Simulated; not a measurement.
Reaction (cleavage of the Zn–B bond): `[BH2][Zn][OH]` + H₂S → `[OH][Zn][SH]` + BH₃

Isolated molecules relaxed with PBE0-D4/def2-TZVP; ΔE leaves out vibrations. CCSD(T)/CBS is the MP2 limit (def2-TZVPP, def2-QZVPP) plus CCSD(T) − MP2 in def2-TZVPP, frozen cores. This one scheme is used for every species. DFT in def2-TZVPP. HSE06 is defined as in plane-wave codes. Scalar relativity is left out up to krypton. One conformer a species, not always the lowest.

| level | ΔE (kJ/mol) | difference from CCSD(T)/CBS |
| --- | --- | --- |
| PBE-D4 | -82.9 | 18.2 |
| r2SCAN-D4 | -92.6 | 8.5 |
| r2SCANh-D4 | -95.4 | 5.7 |
| PBE | -82.1 | 19.0 |
| BLYP | -83.4 | 17.7 |
| HSE06 | -92.7 | 8.4 |
| RPA@PBE/def2-TZVPP | -90.6 | 10.5 |
| HF/def2-QZVPP | -120.8 | -19.7 |
| SCS-MP2/def2-QZVPP | -105.3 | -4.2 |
| HF/CBS(def2) | -121.1 | -20.0 |
| CCSD(T)/CBS | -101.1 | 0 |

**Question.** What do rigid-rotor, harmonic-oscillator terms from PBE0-D4/def2-TZVP frequencies (298.15 K, 1 bar) make of the CCSD(T)/CBS value? (Estimate.)

**Answer.** The program gave: ΔZPE = +2.0 kJ/mol, ΔH = -99.2 kJ/mol, ΔS = -12 J/(mol·K), ΔG = -95.7 kJ/mol.

Largest T1 diagnostic among the species: 0.017.

In def2-TZVPP, CCSD(T) changes the Hartree–Fock value by +23.4 kJ/mol (the triples alone add +1.5 kJ/mol) and MP2 by +17.1 kJ/mol. From PBE to PBE0 (25 % exact exchange), in def2-TZVPP and without D4, ΔE moves by −10.2 kJ/mol. Leaving LDA and LC-ωPBE aside and taking each functional with its dispersion term where it has one, the values, not all of them listed here, spread over 20.9 kJ/mol, from BHLYP-D4 to PBE-D4. LDA lies +4.2 kJ/mol from PBE without D4.

Wall times of runs on species here (3 to 6 atoms): CCSD(T)/def2-TZVPP single point (2 runs), 0.3 to 0.85 s each; LC-wPBE/def2-TZVPP single point (2 runs), 2.1 to 2.2 s each; BHLYP-D4/def2-TZVPP single point (4 runs), 0.4 to 75 s each; PBE0-D4/def2-TZVP vibrational analysis (4 runs), 2.9 to 62 s each. They ran on 2 threads of AMD EPYC 7R13 or Arm Neoverse V1 (where recorded). Some hosts were shared with other jobs. The program was a development build.
